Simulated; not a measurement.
`[BH2][GeH2][CH]=O` + `[Cl][GeH2][Br]` → `[BH2][GeH2][Br]` + `O=[CH][GeH2][Cl]`  (redistribution)

Program: an electronic-structure code. Geometries: PBE0-D4/def2-TZVP. ΔE: electronic, gas phase. CCSD(T)/CBS adds triple-zeta CCSD(T) − MP2 to the extrapolated MP2 energy (def2 sets, frozen cores). Functionals use def2-TZVPP. For Br, Ge outer-core shells are correlated without core-valence functions, which leaves a few kJ/mol of doubt a bond. Scalar relativity is left out up to krypton. Each species was taken in one conformer, which may not be the lowest.

```csv
level,ΔE (kJ/mol)
LDA (SPW92),6.3
MP2/def2-SVP,-4.9
CCSD/def2-TZVPP,-6.0
HF/CBS(def2),-11.5
```

What does CCSD(T)/CBS give? (An estimate is asked.)

The program gave: -3.5 kJ/mol. The listed levels differ from it by 9.8, -1.4, -2.5, -8.0 kJ/mol.

Largest T1 diagnostic among the species: 0.016.

From PBE to PBE0 (25 % exact exchange), in def2-TZVPP and without D4, ΔE moves by −5.8 kJ/mol. In def2-TZVPP, CCSD(T) changes the Hartree–Fock value by +7.4 kJ/mol (the triples alone add +1.8 kJ/mol) and MP2 changes it by +7.1 kJ/mol. Leaving LDA and LC-ωPBE aside and taking each functional with its dispersion term where it has one, the values, not all of them listed here, spread over 10.2 kJ/mol, from ωB97X-V to PBE-D4.

CCSD(T)/CBS has its own doubt, a few kJ/mol and more with outer-core shells, so smaller differences from it don't rank the levels.

Wall times of runs on species here (5 to 9 atoms): PBE-D4/def2-TZVPP single point (4 runs), 2.1 to 3.1 s each; PBE0-D4/def2-TZVPP single point (4 runs), 3.3 to 3.7 s each; PBE0-D4/def2-TZVP relaxation (4 runs), 17 to 97 s each; PBE0-D4/def2-TZVP vibrational analysis (4 runs), 70 s to 2.4 min each. They ran on 2 to 4 threads of Arm Neoverse V1 or Arm Neoverse V2 (where recorded). Some hosts were shared with other jobs. The program was a development build.
